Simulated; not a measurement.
A structure relaxed at r2SCAN-D4/def2-SVP, charge 0, singlet:

```xyz
12

C     1.435   -0.021   -1.656
C    -1.334    0.261    0.516
C    -1.938   -0.621    1.323
Sn    0.799    0.431    0.357
H     1.298    2.026    0.762
H     1.477   -0.689    1.471
H     2.528    0.064   -1.740
H     0.970    0.681   -2.363
H     1.135   -1.045   -1.921
H    -1.962    0.923   -0.098
H    -1.376   -1.313    1.964
H    -3.032   -0.697    1.384
```

(1) Give its formula, name or SMILES.

(2) Summarise the bond lengths by kind (pairs closer than 1.2 times the sum of covalent radii, bridged metal pairs left out).

## Answers

(1) SnH2Me(vinyl) (C₃H₈Sn).

(2) 2 × C–Sn 2.15 to 2.16 Å; 1 × C–C 1.34 Å; 6 × C–H 1.10 Å; 2 × H–Sn 1.72 Å.

In the def2 sets Sn takes a core potential; there is no spin–orbit coupling.

Cost: the r2SCAN-D4/def2-SVP relaxation behind this (12 atoms in its input) needed 41 s on 2 threads of AMD EPYC 9R14. The host was shared, so the time is rough. The program was a development build.
